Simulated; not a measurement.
`[SiH3][GeH2][SH]` + `O=C[SiH](F)[SiH3]` → `O=[CH][GeH2][SiH3]` + `F[SiH]([SiH3])S`  (redistribution)

Computed with an electronic-structure code on PBE0-D4/def2-TZVP structures; ΔE is electronic, products minus reactants. CCSD(T)/CBS is the MP2 limit (def2-TZVPP, def2-QZVPP) plus CCSD(T) − MP2 in def2-TZVPP, frozen cores. DFT in def2-TZVPP. B3LYP here is the variant with VWN-RPA as its local correlation; programs differ in this. For Ge outer-core shells are correlated without core-valence functions, which leaves a few kJ/mol of doubt a bond. Scalar relativity is left out up to krypton. One conformer a species, not always the lowest.

`[SiH3][GeH2][SH]`:

Cartesian coordinates in Å:
```
Si 0.698 0.730 -1.234
Ge -0.199 -0.017 0.839
S -1.211 -1.959 0.408
H 1.659 -0.276 -1.754
H 1.403 2.022 -1.024
H -0.400 0.922 -2.214
H -1.228 0.977 1.412
H 0.900 -0.238 1.896
H -1.621 -2.162 1.671
```

`O=C[SiH](F)[SiH3]`:

Z-matrix (Å, degrees):
```
Si
C 1 1.921
Si 1 2.344 2 109.4
F 1 1.607 2 108.6 3 -121.1
H 1 1.486 2 107.0 3 122.4
O 2 1.206 1 119.0 3 -57.5
H 2 1.116 1 121.0 3 122.0
H 3 1.485 1 108.5 2 61.8
H 3 1.486 1 109.8 2 -178.3
H 3 1.486 1 109.5 2 -58.1
```

`O=[CH][GeH2][SiH3]`:

Cartesian coordinates in Å:
```
O -2.039 -1.636 0.924
C -1.194 -1.549 0.078
Ge 0.569 -0.638 0.387
Si 0.406 1.620 -0.356
H -1.379 -1.964 -0.942
H 1.640 -1.389 -0.428
H 0.893 -0.723 1.885
H -0.620 2.334 0.447
H 1.716 2.306 -0.207
H 0.008 1.640 -1.788
```

`F[SiH]([SiH3])S`:

Cartesian coordinates in Å:
```
F -0.966 -0.788 1.862
Si -0.480 0.384 0.880
Si 1.173 -0.474 -0.534
S -2.093 1.171 -0.257
H -0.045 1.520 1.728
H 1.782 0.649 -1.294
H 2.229 -1.187 0.231
H 0.535 -1.420 -1.489
H -2.134 0.146 -1.126
```

| level | ΔE (kcal/mol) | difference from CCSD(T)/CBS |
| --- | --- | --- |
| PBE-D4 | -6.0 | -1.1 |
| r2SCAN-D4 | -6.0 | -1.1 |
| PBE0-D4 | -5.2 | -0.3 |
| B3LYP-D4 | -4.7 | 0.2 |
| ωB97X-V | -4.4 | 0.5 |
| ωB97M-V | -4.8 | 0.1 |
| B2PLYP | -4.7 | 0.2 |
| PBE | -6.0 | -1.1 |
| r2SCAN | -5.9 | -1.0 |
| PBE0 | -5.2 | -0.3 |
| B3LYP | -4.6 | 0.3 |
| HF/def2-TZVPP | -2.2 | 2.7 |
| MP2/def2-TZVPP | -5.0 | -0.1 |
| SCS-MP2/def2-TZVPP | -4.3 | 0.6 |
| CCSD/def2-TZVPP | -4.2 | 0.7 |
| CCSD(T)/def2-TZVPP | -4.7 | 0.2 |
| HF/def2-QZVPP | -2.1 | 2.8 |
| MP2/def2-QZVPP | -5.2 | -0.3 |
| SCS-MP2/def2-QZVPP | -4.4 | 0.5 |
| HF/CBS(def2) | -2.1 | 2.8 |
| MP2/CBS(def2) | -5.3 | -0.4 |
| CCSD/CBS(def2) | -4.5 | 0.4 |
| CCSD(T)/CBS | -4.9 | 0 |

Largest T1 diagnostic among the species: 0.015.

From PBE to PBE0 (25 % exact exchange), in def2-TZVPP and without D4, ΔE moves by +0.8 kcal/mol. In def2-TZVPP, CCSD(T) changes the Hartree–Fock value by −2.5 kcal/mol (the triples alone add −0.4 kcal/mol) and MP2 changes it by −2.9 kcal/mol.

CCSD(T)/CBS has its own doubt, a few kJ/mol and more with outer-core shells, so smaller differences from it don't rank the levels.

Wall-clock times of runs on species here (9 to 10 atoms): PBE-D4/def2-TZVPP single point (4 runs), 1.6 to 3.6 s each on 2 to 4 threads; B3LYP-D4/def2-TZVPP single point (4 runs), 3.1 to 7 s each on 2 to 4 threads; wB97X-V/def2-TZVPP single point (4 runs), 4.7 to 12 s each on 2 to 4 threads; wB97M-V/def2-TZVPP single point (4 runs), 7 to 16 s each on 2 to 4 threads; PBE0-D4/def2-TZVP relaxation (4 runs), 26 to 54 s each on 2 to 4 threads; PBE0-D4/def2-TZVP vibrational analysis (2 runs), 2.1 to 2.8 min each on 2 threads. They ran on various Arm Neoverse and Intel Xeon processors. The hosts were shared, and the program was a development build.
